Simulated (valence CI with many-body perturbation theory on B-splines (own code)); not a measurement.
Th⁶⁹⁺: magnetic and hyperfine properties of the levels

Computed by valence CI with perturbative core correlation (CI+MBPT): three valence electrons over a frozen Dirac-Fock core [Ar], radial functions for each j: 9 s, 9 p, 10 d, 8 f, 5 g, 3 h, 1 i, with the one-electron correlation potential Σ1, the two-electron term Σ2, the three-electron term Σ3, Breit, model QED; selected CI, second order for the rest (own B-spline code, finite nucleus).

The last digits are not significant, and no measured levels were compared; by estimate large intervals hold to a few tenths of a per cent, small ones and those within an open d or f shell to about a per cent. The list stops below the first excitations out of the core. Only levels of the ground parity were solved; by the run's estimate the other parity begins above the list, which can be wrong where configurations are misplaced.

A/g_I is the dipole constant over the nuclear g factor μ/I (μ in nuclear magnetons, uniformly magnetised nucleus), B/Q the quadrupole constant per barn. Both hold the static response of the core; the bare values leave it out. Large factors of s and p1/2 electrons are usually good to 5 to 10 %; those of open d and f shells near neutrality can be off by tens of per cent, and small factors of p3/2, d and f electrons come from cancelling terms and can be off by a factor of two or in sign, in half-filled shells by more. B is blank for J = 1/2, where it vanishes, and for nearly pure S terms. Energies count from the lowest level.

Levels are named by their leading jj configuration (3d3/2^4 stands for four electrons in 3d with j = 3/2), which in mixed levels can hold well under half, so a name can repeat and another be missing. Letters in brackets count levels of one name in rising energy.

| Level | E (eV) | g | A/g_I (MHz) | A/g_I bare | B/Q (MHz/b) | B/Q bare |
| --- | --- | --- | --- | --- | --- | --- |
| (3d3/2^3) J=3/2 | 0.00 | 0.747 | 220000 | 219000 | -149000 | -150000 |
| (3d3/2^2 3d5/2) J=5/2 [a] | 174.88 | 1.051 | 123000 | 124000 | -80600 | -81200 |
| (3d3/2^2 3d5/2) J=3/2 | 182.56 | 1.141 | 98900 | 100000 | -19600 | -19700 |
| (3d3/2^2 3d5/2) J=9/2 | 186.17 | 1.013 | 141000 | 142000 | 165000 | 166000 |
| (3d3/2^2 3d5/2) J=7/2 | 187.65 | 1.019 | 137000 | 138000 | 69400 | 69600 |
| (3d3/2^2 3d5/2) J=1/2 | 189.50 | 1.759 | -104000 | -99100 |  |  |
| (3d3/2^2 3d5/2) J=5/2 [b] | 221.61 | 1.190 | 84500 | 86000 | 259000 | 260000 |

Question: Take the isotope of mass number 229, with I = 5/2, μ = 0.46 μN and Q = 3.11 b. What is the hyperfine structure of (3d3/2^2 3d5/2) J=5/2 [b]?

Answer: From the table A = 15600 MHz, B = 806000 MHz. Shifts from the centre of gravity in MHz: F = 0: 428000, F = 1: 250000, F = 2: -33300, F = 3: -277000, F = 4: -263000, F = 5: 299000.

Run time: the calculation behind this took 37 s of wall time on one thread of AMD EPYC 7B13 (Zen 3). The host was shared with other jobs.
